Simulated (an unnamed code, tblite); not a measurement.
Spin states of Mn(S2COMe)3 (C₆H₉MnO₃S₆), formally d⁴, each relaxed with r2SCAN-D4/def2-SVP in the unnamed code. Electronic energies in the gas phase.

The 6-31G sets use Cartesian d functions. The xTB rows come from tblite. B3LYP takes the VWN-RPA correlation. Correlated methods freeze 44 core orbitals; core or outer-core shells of Mn are correlated, in sets that lack core-valence functions. The rows differ in basis, and correlated rows in double-zeta sets carry the largest basis error. Single mean-field runs in def2-TZVP are fitted with def2-universal-jkfit.

Triplet geometry:

```csv
atom,x (Å),y (Å),z (Å)
Mn1,0.048,0.417,0.345
S2,-1.802,1.487,1.318
C3,-2.508,1.224,-0.212
O4,-3.734,1.672,-0.421
C5,-4.332,1.461,-1.703
S6,-1.563,0.431,-1.384
H7,-5.335,1.896,-1.637
H8,-3.742,1.962,-2.486
H9,-4.390,0.384,-1.925
S10,1.283,0.237,2.338
C11,0.545,-1.285,2.435
O12,0.848,-2.079,3.449
C13,0.221,-3.361,3.533
S14,-0.528,-1.719,1.175
H15,0.623,-3.828,4.439
H16,-0.872,-3.250,3.610
H17,0.464,-3.966,2.646
S18,1.137,2.390,-0.323
C19,2.141,1.330,-1.187
O20,3.138,1.833,-1.901
C21,3.980,0.934,-2.623
S22,1.787,-0.331,-1.067
H23,4.725,1.562,-3.124
H24,4.471,0.229,-1.933
H25,3.393,0.368,-3.363
```

Quintet geometry:

```xyz
25

Mn    0.023    0.388   -0.378
S     0.741    2.478    0.514
C    -0.210    2.094    1.895
O    -0.195    3.017    2.846
C    -0.957    2.803    4.036
S    -1.085    0.653    2.003
H    -0.784    3.690    4.657
H    -2.025    2.698    3.794
H    -0.615    1.892    4.551
S     1.794    0.262   -2.257
C     2.583   -0.629   -1.062
O     3.789   -1.102   -1.339
C     4.505   -1.846   -0.352
S     1.847   -0.911    0.472
H     5.459   -2.114   -0.822
H     4.678   -1.231    0.544
H     3.946   -2.752   -0.071
S    -1.754    1.348   -1.649
C    -2.211   -0.277   -1.880
O    -3.259   -0.512   -2.643
C    -3.662   -1.866   -2.883
S    -1.295   -1.503   -1.129
H    -4.538   -1.798   -3.538
H    -2.851   -2.423   -3.375
H    -3.924   -2.360   -1.935
```

Run but left out: HF/6-31G, HF/def2-SVP, MP2/def2-SVP (triplet: ⟨S²⟩ 2.38 to 2.45, where a pure state has 2.00).

The singlet was relaxed too but is left out (an occupied level 0.30 to 0.34 eV above an empty one).

Task: Estimate which spin state lies lowest at each of these levels, and by how much: GFN1-xTB; GFN2-xTB; PBE-D4/def2-TZVP; revPBE-D4/def2-TZVP; r2SCAN-D4/def2-TZVP; r2SCANh-D4/def2-TZVP; B3LYP-D4/6-31G; PBE0-D4/def2-TZVP; CAM-B3LYP-D4/def2-TZVP; RPA@PBE/def2-SVP.

Result: 
```tsv
level	quintet − triplet (kJ/mol)	lowest of these	remarks
GFN1-xTB	157.7	triplet	–
GFN2-xTB	112.1	triplet	–
PBE-D4/def2-TZVP	8.4	triplet	–
revPBE-D4/def2-TZVP	4.5	triplet	–
r2SCAN-D4/def2-TZVP	-35.1	quintet	spin-contaminated (⟨S²⟩ 6.14) (quintet)
r2SCANh-D4/def2-TZVP	-57.1	quintet	spin-contaminated (⟨S²⟩ 6.18) (quintet)
B3LYP-D4/6-31G	-85.4	quintet	spin-contaminated (⟨S²⟩ 6.16) (quintet)
PBE0-D4/def2-TZVP	-54.1	quintet	spin-contaminated (⟨S²⟩ 6.19) (quintet)
CAM-B3LYP-D4/def2-TZVP	-45.3	quintet	spin-contaminated (⟨S²⟩ 6.16) (quintet)
RPA@PBE/def2-SVP	-41.2	quintet	–
```

Change of the quintet − triplet gap on mixing in exact exchange, in kJ/mol: PBE to PBE0 (25 % exact exchange) -62.5; r2SCAN to r2SCANh (10 % exact exchange) -22.0. The xTB methods have no term that favours high spin, so they put low spin too low.

```
  state  donor atoms  mean metal–ligand distance (Å)  range (Å)  Mulliken spin on the metal (PBE0)
triplet            6                           2.356  2.35–2.36                               2.34
quintet            6                           2.469  2.38–2.64                               4.24
```

⟨S²⟩ at PBE0-D4/def2-TZVP: triplet 2.08 (pure 2.00).

Cost: 22 timed runs behind this (inputs of 25 atoms), on 1 to 2 threads of AMD EPYC 7R13, plus one NVIDIA H100 GPU for 18 of the runs. Of these: revPBE-D4/def2-TZVP single point in the unnamed code (2 runs), 4.8 to 8 s each on one NVIDIA H100 GPU, with 2 threads; B3LYP-D4/6-31G single point in the unnamed code (2 runs), 4.6 to 13 s each on one NVIDIA H100 GPU, with 2 threads; PBE0-D4/def2-TZVP single point in the unnamed code (2 runs), 8 to 13 s each on one NVIDIA H100 GPU, with 2 threads; r2SCANh-D4/def2-TZVP single point in the unnamed code (2 runs), 7 to 16 s each on one NVIDIA H100 GPU, with 2 threads; r2SCAN-D4/def2-SVP relaxation in the unnamed code (2 runs), 37 to 71 s each on one NVIDIA H100 GPU, with 2 threads. The times give a sense of scale, and aren't a controlled comparison. The hosts and some GPUs were shared, so the times are rough. The unnamed code was a development build.
